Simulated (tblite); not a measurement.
Compound: C5H11FGeSi2.
SMILES with atom numbers: `[CH:1]#[C:2][GeH2:3][CH2:4][Si:5]1([F:6])[CH2:7][SiH2:8][CH2:9]1` (hydrogens: H10 on C1; H11, H12 on Ge3; H13, H14 on C4; H15, H16 on C7; H17, H18 on Si8; H19, H20 on C9)

Computed with GFN2-xTB (tblite), gas phase: L-BFGS steps from a force-field or distance-geometry start until the largest atomic force falls under 0.01 eV/Å.

Step 18: E = -717.2737 eV
```
atom  x, y, z in Å  |  force x, y, z in eV/Å
C1      2.5866    2.0765    1.4287   -0.011   0.007  -0.005
C2      2.5725    0.9277    1.0754   -0.004   0.026   0.011
Ge3     2.5310   -0.8772    0.5092    0.015  -0.151  -0.047
C4      1.0269   -1.1570   -0.7268   -0.055  -0.017   0.024
Si5    -0.6159   -0.8206    0.1396   -0.009   0.061  -0.035
F6     -0.6755   -1.7657    1.4610   -0.007  -0.010  -0.017
C7     -1.0246    1.0063    0.4999    0.007  -0.036  -0.014
Si8    -2.5633    0.9290   -0.6427    0.001  -0.003  -0.013
C9     -2.1789   -0.9264   -0.9521   -0.006   0.041   0.005
H10     2.5936    3.0799    1.7390    0.014   0.110   0.038
H11     2.4557   -1.7334    1.7397   -0.029   0.010  -0.040
H12     3.8566   -1.1482   -0.1619   -0.003  -0.004  -0.013
H13     1.1183   -0.4889   -1.5822    0.058  -0.018   0.034
H14     1.0322   -2.1749   -1.1081    0.090  -0.046   0.007
H15    -0.2489    1.7000    0.1890   -0.024   0.045   0.014
H16    -1.2459    1.2279    1.5386   -0.003  -0.005   0.025
H17    -3.8382    1.1854    0.0189   -0.050  -0.009   0.056
H18    -2.4490    1.7608   -1.8392    0.025   0.019  -0.051
H19    -1.9953   -1.1829   -1.9911   -0.020  -0.012  -0.006
H20    -2.9428   -1.6079   -0.5926    0.013  -0.008   0.030
```

Step 19: E = -717.2759 eV
```
atom  x, y, z in Å  |  force x, y, z in eV/Å
C1      2.5865    2.0767    1.4285   -0.008  -0.032  -0.015
C2      2.5723    0.9273    1.0761   -0.001   0.058   0.019
Ge3     2.5346   -0.8785    0.5112   -0.016  -0.124  -0.082
C4      1.0310   -1.1614   -0.7267   -0.072  -0.003   0.028
Si5    -0.6151   -0.8188    0.1371    0.002   0.051  -0.071
F6     -0.6696   -1.7688    1.4572   -0.014   0.016  -0.042
C7     -1.0287    1.0082    0.4984    0.012  -0.054  -0.014
Si8    -2.5702    0.9332   -0.6447    0.037  -0.014   0.009
C9     -2.1825   -0.9226   -0.9525    0.014   0.024   0.015
H10     2.5952    3.0801    1.7391    0.010   0.108   0.035
H11     2.4589   -1.7326    1.7393   -0.029  -0.015   0.000
H12     3.8594   -1.1483   -0.1599    0.009  -0.004  -0.017
H13     1.1281   -0.4935   -1.5824    0.042  -0.038   0.044
H14     1.0372   -2.1809   -1.1065    0.081  -0.010   0.019
H15    -0.2527    1.7036    0.1897   -0.043   0.036   0.026
H16    -1.2481    1.2219    1.5399   -0.005   0.012   0.000
H17    -3.8452    1.1884    0.0204   -0.026  -0.009   0.036
H18    -2.4512    1.7650   -1.8430    0.014   0.002  -0.020
H19    -2.0025   -1.1821   -1.9920   -0.023  -0.007   0.012
H20    -2.9426   -1.6062   -0.5871    0.015   0.005   0.018
```

Step 20: E = -717.2776 eV
```
atom  x, y, z in Å  |  force x, y, z in eV/Å
C1      2.5864    2.0771    1.4284   -0.005  -0.036  -0.014
C2      2.5722    0.9270    1.0769    0.002   0.058   0.016
Ge3     2.5377   -0.8820    0.5118   -0.038  -0.041  -0.076
C4      1.0337   -1.1655   -0.7262   -0.056  -0.001   0.019
Si5    -0.6143   -0.8165    0.1335    0.006   0.022  -0.078
F6     -0.6637   -1.7711    1.4521   -0.021   0.038  -0.062
C7     -1.0321    1.0090    0.4971    0.010  -0.040  -0.006
Si8    -2.5760    0.9368   -0.6462    0.047  -0.012   0.026
C9     -2.1858   -0.9190   -0.9526    0.021   0.002   0.014
H10     2.5968    3.0817    1.7396    0.006   0.058   0.019
H11     2.4621   -1.7320    1.7395   -0.028  -0.039   0.031
H12     3.8625   -1.1483   -0.1578    0.020  -0.008  -0.025
H13     1.1379   -0.4987   -1.5822    0.026  -0.044   0.041
H14     1.0429   -2.1864   -1.1045    0.062   0.013   0.027
H15    -0.2573    1.7075    0.1911   -0.052   0.027   0.031
H16    -1.2502    1.2165    1.5407   -0.006   0.018  -0.020
H17    -3.8520    1.1915    0.0217    0.009  -0.012   0.013
H18    -2.4537    1.7690   -1.8463    0.006  -0.017   0.011
H19    -2.0100   -1.1815   -1.9925   -0.024  -0.002   0.022
H20    -2.9423   -1.6044   -0.5819    0.016   0.016   0.010
```

Step 21: E = -717.2788 eV
```
atom  x, y, z in Å  |  force x, y, z in eV/Å
C1      2.5864    2.0775    1.4284   -0.002  -0.014  -0.006
C2      2.5722    0.9269    1.0775    0.003   0.034   0.005
Ge3     2.5392   -0.8853    0.5110   -0.038   0.036  -0.033
C4      1.0348   -1.1685   -0.7255   -0.020  -0.007   0.004
Si5    -0.6136   -0.8145    0.1294    0.003  -0.005  -0.061
F6     -0.6595   -1.7718    1.4469   -0.028   0.046  -0.067
C7     -1.0343    1.0087    0.4961    0.004  -0.009   0.004
Si8    -2.5793    0.9391   -0.6468    0.035  -0.005   0.031
C9     -2.1878   -0.9165   -0.9525    0.015  -0.012   0.006
H10     2.5980    3.0836    1.7402    0.003   0.000   0.001
H11     2.4642   -1.7321    1.7404   -0.027  -0.047   0.036
H12     3.8653   -1.1483   -0.1566    0.022  -0.012  -0.031
H13     1.1455   -0.5035   -1.5815    0.014  -0.034   0.022
H14     1.0480   -2.1899   -1.1023    0.040   0.015   0.027
H15    -0.2616    1.7108    0.1929   -0.046   0.024   0.027
H16    -1.2518    1.2130    1.5408   -0.008   0.015  -0.025
H17    -3.8567    1.1938    0.0225    0.037  -0.016  -0.004
H18    -2.4558    1.7716   -1.8481    0.002  -0.030   0.033
H19    -2.0163   -1.1812   -1.9924   -0.021   0.000   0.019
H20    -2.9419   -1.6027   -0.5780    0.013   0.020   0.011
```

Problem. Estimate the geometry and energy of step 22. (The exact step hangs on the optimiser's Hessian estimate; all steps are aligned on step 21, rigid shifts and turns removed.)

Solution. E = -717.2797 eV, largest force 0.079 eV/Å
```
atom  x, y, z in Å  |  force x, y, z in eV/Å
C1      2.5864    2.0779    1.4284    0.000   0.014   0.003
C2      2.5723    0.9271    1.0779    0.002   0.004  -0.006
Ge3     2.5396   -0.8871    0.5100   -0.019   0.074   0.021
C4      1.0351   -1.1706   -0.7249    0.019  -0.010  -0.008
Si5    -0.6131   -0.8131    0.1251   -0.002  -0.015  -0.036
F6     -0.6570   -1.7714    1.4418   -0.032   0.041  -0.056
C7     -1.0356    1.0081    0.4955    0.001   0.017   0.011
Si8    -2.5809    0.9405   -0.6464    0.017  -0.002   0.027
C9     -2.1889   -0.9150   -0.9522    0.001  -0.015  -0.005
H10     2.5989    3.0850    1.7406    0.001  -0.038  -0.011
H11     2.4653   -1.7331    1.7417   -0.024  -0.037   0.020
H12     3.8676   -1.1485   -0.1562    0.010  -0.013  -0.030
H13     1.1511   -0.5076   -1.5807    0.006  -0.017  -0.004
H14     1.0522   -2.1921   -1.1003    0.022   0.002   0.023
H15    -0.2657    1.7136    0.1947   -0.031   0.026   0.018
H16    -1.2532    1.2109    1.5403   -0.011   0.007  -0.018
H17    -3.8593    1.1951    0.0228    0.051  -0.017  -0.011
H18    -2.4573    1.7728   -1.8486    0.001  -0.036   0.042
H19    -2.0211   -1.1810   -1.9920   -0.018   0.000   0.005
H20    -2.9415   -1.6011   -0.5751    0.008   0.016   0.016
```

The energy changes by -0.0009 eV. The first-order estimate −F·Δx gives -0.0013 eV and the mean of the old and new forces, exact on a quadratic surface, -0.0009 eV. The step makes an angle of 66° with the force vector and moves no atom by more than 0.007 Å.

What follows is the cost of the whole relaxation. The run took 4.1 s wall on one thread of an Intel Xeon at 2.50 GHz, shared host with 64 logical CPUs at a one-minute load of 62.
